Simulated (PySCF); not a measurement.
Input of a run (HF/6-31+G* geometry optimisation, gas phase (PySCF 2.14.0)), started from GFN2-xTB:
```
{"job": {"xc": "HF", "basis": "6-31+G*", "grid": 1, "kind": "geom"}, "charge": 0, "multiplicity": 1}
C     -3.101567     0.312497    -0.001504
C     -1.824893     0.129140     0.288744
C     -1.247419    -1.197755     0.677613
C     -0.109379    -1.589174    -0.270234
C      0.950910    -0.488339    -0.362273
C      1.751246    -0.368782     0.927125
C      2.783432     0.734035     0.950117
O      1.602465    -1.115040     1.861373
C      0.295464     0.835213    -0.773435
C     -0.802369     1.225616     0.218908
H     -3.815099    -0.493095     0.043032
H     -3.490062     1.277117    -0.283706
H     -2.018328    -1.969314     0.663862
H     -0.847550    -1.134685     1.692290
H     -0.516749    -1.772990    -1.267075
H      0.355277    -2.509952     0.086294
H      1.681473    -0.766172    -1.134010
H      3.539374     0.506935     1.697697
H      3.248815     0.866711    -0.022228
H      2.298624     1.666709     1.234013
H     -0.154981     0.706712    -1.760649
H      1.037888     1.630722    -0.848536
H     -0.361918     1.369322     1.210049
H     -1.266389     2.164333    -0.088547
```

Output (energies in Eh, forces in Eh/bohr):
```
step   0  E = -423.82480203  max force = 0.014235
step   1  E = -423.82665041  max force = 0.002794
step   2  E = -423.82694530  max force = 0.001249
step   3  E = -423.82704643  max force = 0.002748
step   4  E = -423.82719390  max force = 0.001320
step   5  E = -423.82723538  max force = 0.001497
step   6  E = -423.82726442  max force = 0.000510
step   7  E = -423.82727008  max force = 0.000288
optimisation converged
```

Q: Summarise the run.

A: The energy falls by 1.5 kcal/mol over 8 energy and gradient evaluations, the largest force component goes from 0.0142 to 2.9e-04 Eh/bohr, and the atoms move by 0.078 Å rms after alignment. The bond that changes most is C2–C3 (fully substituted alkene carbon to allylic carbon), which lengthens by 0.012 Å. Bonds longer at the end by more than 0.005 Å: 5 of 24; shorter: 9. Among the angles that change most is C5–C6–C7, from 115.4° to 117.7°. The energy never rose by more than 1e-6 Eh on the way. The first step brought 75 % of the lowering.

Q: What are the final bond lengths?

A: C1=C2 1.325 Å, C2–C3 1.511 Å, C3–C4 1.536 Å, C4–C5 1.535 Å, C5–C6 1.528 Å, C6–C7 1.517 Å, C6=O8 1.195 Å, C5–C9 1.542 Å, C9–C10 1.535 Å, C2–C10 1.511 Å, C1–H11 1.077 Å, C1–H12 1.077 Å, C3–H13 1.085 Å, C3–H14 1.086 Å, C4–H15 1.088 Å, C4–H16 1.083 Å, C5–H17 1.091 Å, C7–H18 1.082 Å, C7–H19 1.085 Å, C7–H20 1.086 Å, C9–H21 1.086 Å, C9–H22 1.085 Å, C10–H23 1.090 Å, C10–H24 1.085 Å. Numbering counts from 1 in the input's order; the species is `C=C1CCC(C(C)=O)CC1`.

The run used 208 basis functions and 65 SCF cycles in all. Hardware: 4 threads of an Intel Xeon 6975P-C, shared host with 192 logical CPUs at a one-minute load of 95. Cost: 27 s wall, 2.6 min CPU, 1.1 GiB resident at most.

HF/6-31+G* frequencies: not computed here. One conformer, not necessarily the lowest.
